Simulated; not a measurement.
All-electron atom: As I in [Ar] 3d10 4s2 4p3 (the NIST ground configuration). Method: scalar-relativistic Kohn-Sham, LDA (Slater exchange, Perdew-Wang correlation), spin-unpolarised, spherical densities, point nucleus; computed with a radial shooting solver on a logarithmic mesh with Libxc functionals.

X-ray form factor f0, the Fourier transform of the density (f0(0) = 33):

sin(theta)/lambda (1/angstrom),f0 (electrons)
0.05,32.276
0.1,30.486
0.15,28.328
0.2,26.247
0.25,24.372
0.3,22.682
0.4,19.652
0.5,16.925
0.6,14.502
0.8,10.757
1,8.424
1.25,6.823
1.5,5.912
2,4.602

Time and hardware: the run behind this took 0.11 s on one thread (processor not recorded).
